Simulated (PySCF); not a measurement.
## Configurations of AcO

Unrestricted PBE0; basis Ac ANO-RCC-VDZP, O ANO-RCC-VDZP; spin-free X2C with a Gaussian nucleus; PySCF 2.14. The search starts from ions with several 5f fillings and holds each by maximum overlap.

The lowest solution has 2Ms+1 = 2, about 0.2 5f electrons, near 1.96 Å.

Solutions at the starting distance of 2.111 Å, counted from the lowest; the search is not exhaustive:

```csv
2Ms+1,5f population,E (eV),⟨S²⟩,⟨Lz²⟩,μ (D)
2,0.18,0.00,0.75,0.0,-6.70
2,0.18,1.32,0.75,4.0,-8.38
2,0.22,1.85,0.76,1.0,-5.42
4,0.14,2.84,3.75,4.0,-3.51
4,0.17,3.40,3.75,1.0,-0.42
```

Partly filled real f orbitals mix terms, so no term symbols are given. A positive dipole means Ac(−)O(+).

These are scalar-relativistic numbers at best; spin–orbit coupling would shift them, the dissociation energy most. Counting both spins, an empty level lies below a filled one in some of these solutions, because spin and occupation are held. With d or f electrons several states lie close, and the lowest PBE0 determinant need not be the measured ground state.

A run of the PySCF calculation behind this (2 atoms in its input) took 5.1 min of wall time on 2 threads of Arm Neoverse V2. The host was shared with other jobs.
